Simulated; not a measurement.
Born–Oppenheimer molecular dynamics of BCl2FH2O (7 atoms, charge 0, multiplicity 1). It starts at the highest image of a converged band, a first-order saddle point between two minima.

Theory: RKS PBE0-D4/def2-SVPD.

```
ensemble                      : NVE (velocity Verlet)
time step                     : 0.5 fs
steps asked                   : 200
starting velocities drawn for : 100 K
seed                          : 7917
```

Frames 0.5 fs apart, positions in Å.

Velocities at 35.0 fs (Å/ps):

```
B -0.71 5.03 -4.17
F -0.69 11.86 4.02
Cl -0.33 -0.29 0.59
Cl 0.70 -0.65 0.93
O 0.65 -12.42 0.26
H -8.10 -8.37 -29.48
H 5.26 -38.71 -59.31
```

```xyz
7
Properties=species:S:1:pos:R:3 time_fs=35.0 energy_less_start_eV=-0.564 T=971
B 0.043 -0.097 0.185
F -0.013 0.188 1.381
Cl 1.567 0.255 -0.819
Cl -1.488 0.095 -0.857
O 0.131 -1.858 0.396
H -0.620 -2.261 -0.087
H 0.317 -2.256 1.287
7
Properties=species:S:1:pos:R:3 time_fs=35.5 energy_less_start_eV=-0.608 T=1039
B 0.043 -0.095 0.182
F -0.013 0.194 1.384
Cl 1.567 0.255 -0.818
Cl -1.487 0.095 -0.856
O 0.131 -1.864 0.396
H -0.624 -2.265 -0.102
H 0.319 -2.274 1.256
7
Properties=species:S:1:pos:R:3 time_fs=36.0 energy_less_start_eV=-0.635 T=1079
B 0.042 -0.093 0.178
F -0.014 0.201 1.387
Cl 1.567 0.254 -0.818
Cl -1.487 0.094 -0.856
O 0.131 -1.870 0.396
H -0.625 -2.269 -0.114
H 0.320 -2.292 1.224
7
Properties=species:S:1:pos:R:3 time_fs=36.5 energy_less_start_eV=-0.644 T=1096
B 0.042 -0.092 0.173
F -0.014 0.207 1.390
Cl 1.566 0.254 -0.818
Cl -1.486 0.094 -0.855
O 0.131 -1.877 0.395
H -0.624 -2.272 -0.123
H 0.321 -2.312 1.194
7
Properties=species:S:1:pos:R:3 time_fs=37.0 energy_less_start_eV=-0.654 T=1113
B 0.043 -0.090 0.168
F -0.015 0.214 1.394
Cl 1.566 0.254 -0.817
Cl -1.486 0.093 -0.854
O 0.131 -1.883 0.394
H -0.620 -2.275 -0.130
H 0.322 -2.333 1.168
7
Properties=species:S:1:pos:R:3 time_fs=37.5 energy_less_start_eV=-0.682 T=1158
B 0.043 -0.089 0.161
F -0.015 0.221 1.399
Cl 1.566 0.254 -0.817
Cl -1.486 0.093 -0.854
O 0.131 -1.889 0.393
H -0.613 -2.276 -0.135
H 0.325 -2.357 1.149
7
Properties=species:S:1:pos:R:3 time_fs=38.0 energy_less_start_eV=-0.737 T=1240
B 0.043 -0.089 0.153
F -0.015 0.228 1.403
Cl 1.565 0.254 -0.816
Cl -1.485 0.093 -0.853
O 0.130 -1.895 0.390
H -0.604 -2.277 -0.138
H 0.329 -2.385 1.136
7
Properties=species:S:1:pos:R:3 time_fs=38.5 energy_less_start_eV=-0.799 T=1334
B 0.043 -0.088 0.145
F -0.016 0.235 1.408
Cl 1.565 0.254 -0.816
Cl -1.485 0.092 -0.853
O 0.129 -1.901 0.388
H -0.594 -2.278 -0.139
H 0.334 -2.417 1.130
7
Properties=species:S:1:pos:R:3 time_fs=39.0 energy_less_start_eV=-0.840 T=1395
B 0.044 -0.087 0.137
F -0.016 0.243 1.413
Cl 1.564 0.253 -0.815
Cl -1.484 0.092 -0.852
O 0.128 -1.906 0.384
H -0.583 -2.279 -0.140
H 0.340 -2.451 1.129
7
Properties=species:S:1:pos:R:3 time_fs=39.5 energy_less_start_eV=-0.842 T=1398
B 0.044 -0.087 0.129
F -0.017 0.250 1.419
Cl 1.564 0.253 -0.814
Cl -1.484 0.091 -0.851
O 0.127 -1.911 0.381
H -0.572 -2.281 -0.140
H 0.347 -2.485 1.129
7
Properties=species:S:1:pos:R:3 time_fs=40.0 energy_less_start_eV=-0.806 T=1345
B 0.045 -0.087 0.121
F -0.017 0.258 1.424
Cl 1.563 0.253 -0.814
Cl -1.483 0.091 -0.850
O 0.126 -1.917 0.377
H -0.563 -2.285 -0.142
H 0.353 -2.519 1.129
7
Properties=species:S:1:pos:R:3 time_fs=40.5 energy_less_start_eV=-0.751 T=1262
B 0.046 -0.087 0.113
F -0.017 0.265 1.429
Cl 1.563 0.253 -0.813
Cl -1.482 0.090 -0.850
O 0.124 -1.922 0.374
H -0.557 -2.290 -0.146
H 0.359 -2.549 1.128
```

Of the whole run (100 fs, mean temperature of the second half 799 K): The conserved energy stayed within 0.42 meV per atom of its start (net change 0.3 meV per atom), so the integration is sound. The kinetic energy rose, since the run started high on the potential surface and went downhill. It ends in pieces (BCl2F + H2O), so much of that is their flight and rotation, not heat. A run of 0.1 ps of so small a system gives no equilibrium averages. The orbitals stay closed-shell, which can raise the energy where a bond breaks towards radicals; this wasn't checked here.

Run time: 6.9 min on 4 threads of Arm Neoverse V1, with other jobs on the host, peak memory 0.38 GiB.
